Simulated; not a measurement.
All-electron atom: In V in [Ar] 3d10 4s2 4p4 4d9 4f2 (not the ground configuration).

All-electron calculation, scalar-relativistic Kohn-Sham, r2SCAN, spin-unpolarised, spherical densities, finite nucleus; meta-GGA in the generalised Kohn-Sham scheme; Fermi nuclear charge, rms radius 4.6156 fm. Program: a radial shooting solver on a logarithmic mesh with Libxc functionals.

Energy parts (hartree):
total: -5869.71981
kinetic: 6118.38853
electron-nucleus: -14084.47095
Hartree: 2253.52774
exchange-correlation: -157.16514

Orbitals (lengths in bohr, moments of r in powers of bohr):
[
 {"orbital": "1s", "occ.": "2", "eigenvalue (hartree)": "-1024.639", "<r^2>": "0.001195", "<1/r>": "51.85", "<r>": "0.02972", "<r^4>": "3.724e-06"},
 {"orbital": "2s", "occ.": "2", "eigenvalue (hartree)": "-156.2365", "<r^2>": "0.01946", "<1/r>": "11.83", "<r>": "0.1284", "<r^4>": "0.0006512"},
 {"orbital": "2p", "occ.": "6", "eigenvalue (hartree)": "-140.4057", "<r^2>": "0.01536", "<1/r>": "11.38", "<r>": "0.1122", "<r^4>": "0.0004686"},
 {"orbital": "3s", "occ.": "2", "eigenvalue (hartree)": "-31.95932", "<r^2>": "0.1381", "<1/r>": "4.199", "<r>": "0.3475", "<r^4>": "0.02913"},
 {"orbital": "3p", "occ.": "6", "eigenvalue (hartree)": "-26.73323", "<r^2>": "0.1391", "<1/r>": "3.993", "<r>": "0.3462", "<r^4>": "0.03097"},
 {"orbital": "3d", "occ.": "10", "eigenvalue (hartree)": "-18.64099", "<r^2>": "0.1244", "<1/r>": "3.758", "<r>": "0.3237", "<r^4>": "0.02867"},
 {"orbital": "4s", "occ.": "2", "eigenvalue (hartree)": "-6.88121", "<r^2>": "0.7857", "<1/r>": "1.656", "<r>": "0.8346", "<r^4>": "0.9060"},
 {"orbital": "4p", "occ.": "4", "eigenvalue (hartree)": "-5.27924", "<r^2>": "0.9113", "<1/r>": "1.516", "<r>": "0.8953", "<r^4>": "1.256"},
 {"orbital": "4d", "occ.": "9", "eigenvalue (hartree)": "-2.90646", "<r^2>": "1.283", "<1/r>": "1.256", "<r>": "1.050", "<r^4>": "2.742"},
 {"orbital": "4f", "occ.": "2", "eigenvalue (hartree)": "-0.82277", "<r^2>": "6.132", "<1/r>": "0.5848", "<r>": "2.234", "<r^4>": "72.56"}
]

The highest occupied level is 4f at -22.389 eV. Summed over all electrons, <r^2> = 31.52 bohr^2, which gives a Langevin (diamagnetic) susceptibility term of -25 x 10^-6 cm^3/mol. The density falls to 0.001 e/bohr^3 at r = 3.92 bohr.

The calculation behind this took 0.09 s of wall time on one thread (processor not recorded).
